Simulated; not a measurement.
`CN1BC1[SiH3]` + `[F][SnH]([F])[F]` → `[F][SnH]([F])[SiH3]` + `CN1BC1F`  (redistribution)

Calculated with an electronic-structure code (gas phase, PBE0-D4/def2-TZVP geometries, no zero-point term in ΔE). CBS: MP2 limit from def2 TZ/QZ plus the TZ coupled-cluster correction, frozen cores. Functionals use def2-TZVPP. def2 core potentials past Kr. For Sn outer-core shells are correlated without core-valence functions, which leaves a few kJ/mol of doubt a bond.

`CN1BC1[SiH3]`:

```xyz
13

C    -0.225    0.152   -1.916
N     0.528   -0.242   -0.777
B     1.593   -0.479   -0.007
C     0.149   -0.729    0.571
Si   -0.665    0.439    1.775
H    -0.898    0.980   -1.671
H     0.452    0.472   -2.710
H    -0.835   -0.679   -2.286
H     2.774   -0.468    0.058
H    -0.216   -1.761    0.596
H    -2.105    0.686    1.474
H    -0.587   -0.123    3.151
H     0.036    1.753    1.740
```

`[F][SnH]([F])[F]`:

Cartesian coordinates in Å:
```
F -1.799 0.342 -0.234
Sn 0.041 0.057 0.096
F 0.909 0.559 -1.507
F 0.235 -1.822 0.189
H 0.615 0.863 1.456
```

`[F][SnH]([F])[SiH3]`:

```xyz
8

F    -1.676   -0.452   -1.795
Sn   -1.121    0.359   -0.146
F    -2.116   -0.634    1.160
Si    1.353   -0.220    0.189
H    -1.825    1.910   -0.156
H     2.134    0.443   -0.884
H     1.482   -1.693    0.113
H     1.769    0.286    1.519
```

`CN1BC1F`:

Z-matrix (Å, degrees):
```
C
N 1 1.430
H 1 1.092 2 110.2
H 1 1.094 2 110.4 3 -119.7
H 1 1.090 2 109.7 3 120.0
B 2 1.353 1 157.0 3 -116.7
C 2 1.418 1 135.2 3 60.4
H 6 1.183 2 144.7 1 -0.3
F 7 1.389 2 114.9 1 -68.2
H 7 1.089 2 118.9 1 61.8
```

```json
{"level": "LC-ωPBE", "ΔE (kJ/mol)": "56.6"}
{"level": "MP2/def2-QZVPP", "ΔE (kJ/mol)": "77.3"}
```

(1) What does CCSD(T)/CBS give? (Estimate.)

Largest T1 diagnostic among the species: 0.015.

Results:

(1) The calculation gave: +67.2 kJ/mol. The listed levels differ from it by -10.6, 10.1 kJ/mol.

From BLYP to BHLYP (50 % exact exchange), in def2-TZVPP and without D4, ΔE moves by +6.1 kJ/mol. In def2-TZVPP, CCSD(T) changes the Hartree–Fock value by +4.5 kJ/mol (the triples alone add +2.0 kJ/mol) and MP2 changes it by +14.3 kJ/mol.

CCSD(T)/CBS has its own doubt, a few kJ/mol and more with outer-core shells, so smaller differences from it don't rank the levels.

Wall times of runs on species here (5 to 13 atoms): PBE0-D4/def2-TZVPP single point (4 runs), 1.5 to 9.6 s each; LC-wPBE/def2-TZVPP single point (2 runs), 2.4 to 11 s each; MP2/def2-QZVPP single point (4 runs), 6 to 66 s each; PBE0-D4/def2-TZVP relaxation (4 runs), 9 to 82 s each; CCSD(T)/def2-TZVPP single point (4 runs), 41 s to 6.2 min each; PBE0-D4/def2-TZVP vibrational analysis (4 runs), 41 s to 9.2 min each. They ran on 2 to 4 threads of various AMD EPYC, Arm Neoverse and Intel Xeon processors (where recorded). Some hosts were shared, and the program was a development build.
